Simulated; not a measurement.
A structure relaxed at r2SCAN-D4/def2-SVP, charge 0, singlet:

Cartesian coordinates in Å:
```
W 0.8853 0.7439 0.4094
O -0.5209 -0.4168 0.2071
C -1.4242 -1.1910 -0.5304
H -2.0229 -0.5293 -1.1777
H -2.0852 -1.7331 0.1622
H -0.8633 -1.9088 -1.1510
F 2.3255 1.9213 0.3900
F 0.1350 1.8301 -0.9129
F 1.6975 -0.2454 1.7588
F 1.8253 -0.2341 -0.8760
F 0.0480 1.7631 1.7205
```

Task: Give its formula, name or SMILES and point group.

Result: W(OMe)F5 (CH₃F₅OW). Point group Cs (tolerance 0.1 Å).

Task: Summarise the bond lengths by kind (pairs closer than 1.2 times the sum of covalent radii, bridged metal pairs left out).

Result: 5 × F–W 1.86 to 1.87 Å; 1 × O–W 1.83 Å; 1 × C–O 1.40 Å; 3 × C–H 1.10 Å. The metal has 6 neighbours: O 1.83 Å, F 1.86 Å, F 1.87 Å, F 1.86 Å, F 1.87 Å, F 1.86 Å.

In the def2 sets W takes a core potential; there is no spin–orbit coupling.

Cost: the r2SCAN-D4/def2-SVP relaxation behind this (11 atoms in its input) needed 42 s on 2 threads of AMD EPYC 7R13. The host was shared, and the program was a development build.
